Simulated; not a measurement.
Cost and result up the ladder for cis-Zr(THF)2Cl4 (C8H16Cl4O2Zr) (31 atoms). The state is a singlet with charge 0. Geometry: PBE-D4/def2-SVP.

```xyz
31

C     0.384    0.260    1.883
C     1.641   -0.259    2.568
C     2.620    0.903    2.355
C     2.307    1.334    0.927
C    -0.188   -1.307   -1.424
C    -1.126   -2.506   -1.367
C    -2.433   -1.913   -1.908
C    -2.455   -0.535   -1.260
Cl   -1.844    2.643   -2.697
Cl    0.570    4.158   -0.318
Cl    1.484    1.327   -2.292
Cl   -2.105    2.028    0.813
O     0.877    1.051    0.760
O    -1.043   -0.156   -1.148
Zr   -0.384    2.060   -0.910
H    -0.282   -0.527    1.478
H    -0.223    0.924    2.534
H     1.465   -0.500    3.635
H     2.012   -1.178    2.067
H     2.402    1.727    3.066
H     3.682    0.616    2.480
H     2.457    2.412    0.728
H     2.854    0.748    0.161
H     0.623   -1.316   -0.670
H     0.272   -1.161   -2.423
H    -0.747   -3.359   -1.963
H    -1.259   -2.853   -0.321
H    -2.388   -1.820   -3.013
H    -3.330   -2.509   -1.651
H    -2.962    0.248   -1.856
H    -2.883   -0.538   -0.235
```

The program on 2 threads of AMD EPYC 7R13 on a shared host and a share (18 GiB) of an NVIDIA H100 80GB HBM3. Times are rough, and most runs start from the orbitals of an earlier one. PBE0-D4/def2-TZVP serves as the yardstick here, not as an exact answer. Differences are given only for rows in sets of like size (and for xTB, whose basis is part of the method), since another set adds its own error. Binding counts from free atoms at the same level (C triplet, Cl doublet, O triplet, Zr triplet, H doublet; other spins of the atoms weren't run), without zero-point energy or a counterpoise term.

In the def2 sets Zr takes a core potential; there is no spin–orbit coupling. B3LYP takes the VWN-RPA correlation. Correlated methods freeze 30 core orbitals; core or outer-core shells of Zr are correlated, in sets that lack core-valence functions. The rows differ in basis, and correlated rows in double-zeta sets carry the largest basis error. Single mean-field runs in def2-TZVP are fitted with def2-universal-jkfit. No other spin state of charge 0 was run.

Correlated methods converge slowly with the basis, most of all in double-zeta sets.

| level | functions | binding energy per atom (eV) | difference from PBE0-D4/def2-TZVP (eV) |
| --- | --- | --- | --- |
| MP2/def2-TZVP | 594 | 4.20 | -0.07 |
| PBE0-D4/def2-TZVP | 594 | 4.27 | 0.00 |
| PBE0-D4/def2-SVP | 323 | 4.34 | – |
| B3LYP-D4/def2-TZVP | 594 | 4.23 | -0.04 |
| CCSD(T)/def2-SVP | 323 | 4.10 | – |

**Question.** Estimate how long each takes.

**Answer.** PBE0-D4/def2-TZVP 6 s; PBE0-D4/def2-SVP 6.5 s; B3LYP-D4/def2-TZVP 7.5 s; MP2/def2-TZVP 12 s; CCSD(T)/def2-SVP 69 s. On shared hardware such times vary by a factor of up to 3.
